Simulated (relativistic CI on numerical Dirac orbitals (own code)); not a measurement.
Radial parameters of Og LXXXVI

Method of calculation: Dirac-Coulomb-Breit CI, KLI orbitals optimised for each configuration, a model potential for QED, unscaled Slater integrals (own radial code, finite nucleus).

Slater integrals F^k, G^k are unscaled and averaged over j, outside the closed core [Ar] 3d10; ζ comes from projecting the Hamiltonian with its Breit term on Σ l·s of the shell.

- 4s²4p³: F^2(4p,4p) = 465210, ζ(4p) = 7.0677e+06 cm⁻¹; <r>(4p) = 0.2088, <r^2>(4p) = 0.05006 (bohr units).
- 4s²4p²4d: F^2(4p,4p) = 465190, ζ(4p) = 7.073e+06, F^2(4p,4d) = 461120, G^1(4p,4d) = 555110, G^3(4p,4d) = 356090, ζ(4d) = 706210 cm⁻¹; <r>(4p) = 0.2088, <r^2>(4p) = 0.05006, <r>(4d) = 0.2118, <r^2>(4d) = 0.05155 (bohr units).
- 4s4p⁴: F^2(4p,4p) = 465240, G^1(4s,4p) = 590620, ζ(4p) = 7.0634e+06 cm⁻¹; <r>(4s) = 0.1922, <r^2>(4s) = 0.04194, <r>(4p) = 0.2088, <r^2>(4p) = 0.05005 (bohr units).

Averages of the first 10 configurations, taken without configuration mixing, which lowers the lowest level and can move excited configurations by several eV; other configurations of the list can lie among them:

```json
{"Configuration": "4s²4p³", "Parity": "odd", "States": "20", "Average energy above the lowest level (eV)": "1313.8"}
{"Configuration": "4s²4p²4d", "Parity": "even", "States": "150", "Average energy above the lowest level (eV)": "2214.1"}
{"Configuration": "4s4p⁴", "Parity": "even", "States": "30", "Average energy above the lowest level (eV)": "2425.0"}
{"Configuration": "4s²4p4d²", "Parity": "odd", "States": "270", "Average energy above the lowest level (eV)": "3120.8"}
{"Configuration": "4s²4p²4f", "Parity": "odd", "States": "210", "Average energy above the lowest level (eV)": "2690.0"}
{"Configuration": "4p⁵", "Parity": "odd", "States": "6", "Average energy above the lowest level (eV)": "3557.4"}
{"Configuration": "4s4p³4d", "Parity": "odd", "States": "400", "Average energy above the lowest level (eV)": "3316.7"}
{"Configuration": "4s²4p4f²", "Parity": "odd", "States": "546", "Average energy above the lowest level (eV)": "4069.2"}
{"Configuration": "4s4p³4f", "Parity": "even", "States": "560", "Average energy above the lowest level (eV)": "3792.5"}
{"Configuration": "4s²4p4d4f", "Parity": "even", "States": "840", "Average energy above the lowest level (eV)": "3592.1"}
```

Run time: the run behind this took 1.8 s of wall time on one thread (processor not recorded).
